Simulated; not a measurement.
`C=C(F)C(F)(F)F` + H₂ → `C=C(F)C(F)F` + H–F at 700 K and 1 bar (hydrogenolysis of a C–F bond).

Isolated molecules relaxed with PBE0-D4/def2-TZVP; ΔE leaves out vibrations. CCSD(T)/CBS adds triple-zeta CCSD(T) − MP2 to the extrapolated MP2 energy (def2 sets, frozen cores). This one scheme is used for every species. Each species was taken in one conformer, which may not be the lowest.

| species | CCSD(T)/CBS energy (Eh) | H − E (kJ/mol) | S (J/(mol·K)) |
| --- | --- | --- | --- |
| `C=C(F)C(F)(F)F` | -514.49778 | 203.1 | 444.6 |
| H₂ | -1.17544 | 46.8 | 155.3 |
| `C=C(F)C(F)F` | -415.29924 | 218.4 | 420.9 |
| H–F | -100.39570 | 45.2 | 198.5 |

H − E and S are ideal-gas, rigid-rotor, harmonic terms from PBE0-D4/def2-TZVP, for one conformer and one mirror image of each species. For small species the MP2-based limit differs from directly extrapolated CCSD(T) by up to some mEh (0.8 for H₂); such offsets cancel only in part. 1 Eh = 2625.50 kJ/mol, R = 8.31446 J/(mol·K).

Task: By hand: ΔE, ΔH, ΔS and ΔG.

Result: ΔE = (-415.29924) + (-100.39570) − (-514.49778) − (-1.17544) = -0.02172 Eh = -57.0 kJ/mol. Δ(H − E) = 218.4 + 45.2 − 203.1 − 46.8 = 13.7, so ΔH = -43.3 kJ/mol. ΔS = 420.9 + 198.5 − 444.6 − 155.3 = 19.5 J/(mol·K). ΔG = -43.3 − 700 × (19.5)/1000 = -56.9 kJ/mol.

Task: By hand: the equilibrium constant, and the temperature at which ΔG would vanish if ΔH and ΔS stayed fixed.

Result: log₁₀ K = −ΔG/(RT ln 10) = 4.2. ΔH and −TΔS have one sign here, so there is no such temperature.

ΔH outweighs TΔS. A doubt of 5 kJ/mol in ΔE shifts log₁₀ K by 0.4 here. Other conformers and mirror images would add mixing entropy, several J/(mol·K) or more a flexible species. These are equilibria of isolated gas molecules and say nothing of rates. Largest T1 diagnostic: 0.012 (customary marks: 0.02 for closed shells, 0.045 for open ones).

Wall times of runs on species here (2 to 9 atoms): PBE0-D4/def2-TZVP relaxation (4 runs), 0.15 to 23 s each; PBE0-D4/def2-TZVP vibrational analysis (4 runs), 0.15 s to 1.9 min each. They ran on 2 to 4 threads of Arm Neoverse V1 (where recorded). Some hosts were shared with other jobs. The program was a development build.
